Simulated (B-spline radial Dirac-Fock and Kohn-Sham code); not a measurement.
**Ds⁸¹⁺: scattering cross sections and density moments**

System: the Ds⁸¹⁺ ion, configuration [Ar] 3d10 4s1 (predicted ground configuration).

Model: Dirac-Fock densities. Program: a B-spline atomic structure program.

- Sum of ⟨r⟩: 2.537 bohr
- Sum of ⟨r²⟩: 0.3222 bohr²
- Sum of ⟨1/r⟩: 892.96 per bohr
- Langevin diamagnetic susceptibility: -0.255 × 10⁻⁶ cm³/mol
- Lamb shielding (α²/3)Σ⟨1/r⟩: 15850 ppm

Coherent scattering is the Thomson cross section weighted by f₀², without anomalous dispersion; incoherent scattering is Klein-Nishina weighted by S. The Lamb formula is the non-relativistic shielding expression. Electron correlation is left out. A dash stands where the photon energy is too low for the impulse approximation behind that column.

```csv
hν (keV),coherent (b),incoherent (b),incoherent per electron (b)
1,559.2,–,–
2,558.3,–,–
8.0478,540.8,–,–
10,531.1,–,–
17.4793,480.4,–,–
30,375.1,–,–
200,32.70,8.552,0.295
500,6.811,7.461,0.257
```

Incoherent scattering overtakes coherent scattering between 200 and 500 keV.

Values without a named source are computed, but for edge energies of neutral atoms, which are taken from tables.
